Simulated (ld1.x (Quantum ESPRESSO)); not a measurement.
Wu–Cohen PAW dataset for fluorine (F), non-relativistic all-electron reference.

Input for ld1.x (Quantum ESPRESSO) 7.5:

```
&input
   title='F', zed=9., rel=0, dft='WC', iswitch=3,
   config='[He] 2s1.75 2p5.25',
   nld=2, rlderiv=2.25, eminld=-4.0, emaxld=5.0, deld=0.02
 /
 &inputp
   pseudotype=3, lpaw=.true., tm=.true., lloc=-1, rcloc=0.50,
   nlcc=.false.,
   which_augfun='PSQ', rmatch_augfun_nc=.true.,
   file_pseudopw='F.UPF', file_wfcaegen='ae.wfc', file_wfcncgen='nc.wfc', file_beta='beta', file_chi='chi', file_wfcusgen='us.wfc'
 /
4
2S  1  0   1.75   0.00  0.40  0.50  0.0
2S  1  0   0.00  -1.10  0.40  0.50  0.0
2P  2  1   5.25   0.00  1.50  2.05  0.0
2P  2  1   0.00  -0.45  1.50  2.05  0.0
 &test
   configts(1)='2s1.75 2p5.25'
 /
```

Command:

```bash
ld1.x < F.in > F.out
```

Output (shortened: banner, matrices, multipoles, cross overlaps and the repeated all-electron block are left out):

```
[... start of the log left out ...]
     Q pseudized with Bessel functions
     Expected ecutrho=    1046.4634 due to l1=  0   l2=  1

     Estimated PAW energy =  -58.395902 Ryd

     ------------------- End of pseudopotential generation -------------------

     Computing logarithmic derivative in   2.24576

       Warning: n=1, l=0 expected 0 nodes, found 1
       Setting wfc to zero for this iteration
       (This warning will only be printed once per wavefunction)

       Zero norm: self consistency problem; state:  1 (l=  0, j=0.0)
       Zero norm: self consistency problem; state:  1 (l=  0, j=0.0)

       Warning: n=2, l=1 expected 0 nodes, found 1
       Setting wfc to zero for this iteration
       (This warning will only be printed once per wavefunction)

       Zero norm: self consistency problem; state:  2 (l=  1, j=0.0)
       Zero norm: self consistency problem; state:  1 (l=  0, j=0.0)
       Zero norm: self consistency problem; state:  1 (l=  0, j=0.0)
       Zero norm: self consistency problem; state:  1 (l=  0, j=0.0)
       Zero norm: self consistency problem; state:  1 (l=  0, j=0.0)
       Zero norm: self consistency problem; state:  2 (l=  1, j=0.0)
       Zero norm: self consistency problem; state:  1 (l=  0, j=0.0)

 %%%%%%%%%%%%%%%%%%%%%%%%%%%%%%%%%%%%%%%%%%%%%%%%%%%%%%%%%%%%%%%%%%%%%%%%%%%%%%
     Error in routine new_paw_hamiltonian (1):
     negative rho
 %%%%%%%%%%%%%%%%%%%%%%%%%%%%%%%%%%%%%%%%%%%%%%%%%%%%%%%%%%%%%%%%%%%%%%%%%%%%%%

     stopping ...
```

The run stopped because the pseudo-density turned negative during the self-consistent test, most likely because a state had been found with a wrong node count and its wave set to zero before.

The run took about 0.27 s on one core of a shared server CPU.
